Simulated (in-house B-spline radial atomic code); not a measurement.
RPA and G0W0 on PBE0: Rn⁸⁺

Configuration [Xe] 4f14 5d10, mean-field start PBE0. Computed with an all-electron radial atomic-structure program (B-spline basis): all electrons, scalar-relativistic (spin-free one-electron X2C), finite nucleus, each spin shell either full or empty, empty states to l = 9 with an (l + 1/2)⁻⁴ tail; G0W0 by contour deformation at full frequency.

Without the two-electron picture change, the correlation of inner shells comes somewhat too large for so heavy an element.

Command:
```bash
python run_gw.py task.json out
```
Settings (radii: box in bohr, nucleus in fm):
```
Z                        86
electrons                78
configuration            [Xe] 4f14 5d10
hamiltonian              x2c
method                   pbe0
lmax                     9
rms_radius               5.6915
spin_polarised           False
box_radius               7.7
intervals                65
```

Cost of the run: 5.1 s on 1 thread of Arm Neoverse V1 (shared host).

Energies (hartree):

```
                                     term         value
                         mean-field total  -23547.48258
Hartree-Fock functional on these orbitals  -23541.48200
                      direct second order       -7.8506
                    second-order exchange        1.9527
                         SOSEX correction        1.8637
```

(1) What is the RPA correlation energy, and what remains with SOSEX?

Quasi-particle levels (eV):

| level | occupied | mean field | Σx - vxc | Σc | QP weight | G0W0 |
| --- | --- | --- | --- | --- | --- | --- |
| 5d | yes | -149.47 | -7.57 | ? | ? | ? |
| 4f | yes | -328.00 | -22.51 | 8.29 | 0.901 | -342.23 |
| 6s | no | -109.49 | 7.47 | -2.68 | 0.982 | -104.70 |

G0W0 = mean field + (Σx - vxc) + Σc, with Σc (partial-wave tail included) taken at the quasi-particle energy. Only the outer levels were computed. Levels of low weight are left out.

(2) Where does G0W0 put 5d?

Answers

(1) RPA gives -7.0614 hartree (-2.46 eV per electron); RPA + SOSEX gives -5.1978, and the second-order doubles -5.898 hartree (no singles). RPA lacks exchange-type terms and so overcorrelates at short range.

(2) At -157.56 eV, with Σc = -0.52 eV and a quasi-particle weight of 0.972. The tabulated removal energy is 154 ± 2.2 eV (NIST, tabulated theory); the calculation leaves out spin-orbit coupling, Breit and QED terms, and what these don't explain is the method's own error.
